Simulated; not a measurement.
A nucleus of charge 50.5 with 50 electrons, configuration [Kr] 4d10 5s2 5p2. All-electron calculation, scalar-relativistic Kohn-Sham, PBE, spin-unpolarised, spherical densities, point nucleus. Program: a radial shooting solver on a logarithmic mesh with Libxc functionals.

Normalised radial functions P(r) = r R(r), r in bohr:

```
   r/bohr * 3d, o 4p (the largest magnitude, 1.83, reaches the edge; | marks zero, & curves that meet)
 0.001325                             &
 0.001781                             &
 0.002376                             &
 0.003194                             &
  0.00426                             &
 0.005727                             &
 0.007639                             *o
  0.01027                             *o
   0.0137                             *o
  0.01827                             * o
  0.02456                             |* o
  0.03276                             |*  o
  0.04405                             | *   o
  0.05875                             |    * o
  0.07898                             |     o *
   0.1053                             |  o         *
   0.1416                           o |                   *
   0.1889                     o       |                        *
    0.252                   o         |                          *
   0.3387                       o     |                       *
   0.4518                             |    o           *
   0.6074                             |       *      o
   0.8102                             |  *              o
    1.089                             |*           o
    1.453                             *      o
    1.953                             * o
    2.605                             &
    3.475                             &
    4.671                             &
    6.231                             &
    8.377                             &
```

3d: eigenvalue -498.36 eV, 0 radial nodes, <r> = 0.310 bohr, 90 % of the charge inside 0.488 bohr. 4p: eigenvalue -99.600 eV, 2 radial nodes at r = 0.128, 0.400 bohr, <r> = 0.869 bohr, 90 % of the charge inside 1.28 bohr.

Cost: the calculation behind this took 0.17 s (wall time) on one thread (processor not recorded).
